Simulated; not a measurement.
Values are calculated unless marked as measured or tabulated.
Md98+, configuration [He] 2s1. Code: a radial shooting solver on a logarithmic mesh with Libxc functionals. Model: scalar-relativistic Kohn-Sham, PBEsol, spin-polarised, spherical densities, finite nucleus; open shells are filled with parallel spins first (spin-orbit coupling, left out, can overturn this in heavy ions); Fermi nuclear charge, rms radius 5.89 fm (estimated from 0.836 A^(1/3) + 0.57 fm). Some entries of the table are withheld. Estimate them.

| orbital | occ. | eigenvalue (eV) | <r> (bohr) |
|---|---|---|---|
| 1s up | 1 | (1) | 0.01176 |
| 1s down | 1 | (2) | 0.01176 |
| 2s up | 1 | -41462.17 | (3) |
| 2s down | 0 | -41309.96 | (4) |

Answer. 
(1) 1s up eigenvalue (eV): -161338.5
(2) 1s down eigenvalue (eV): -161293.2
(3) 2s up <r> (bohr): 0.04783
(4) 2s down <r> (bohr): 0.04783

The run behind this needed 0.04 s (wall time) on one thread (processor not recorded).
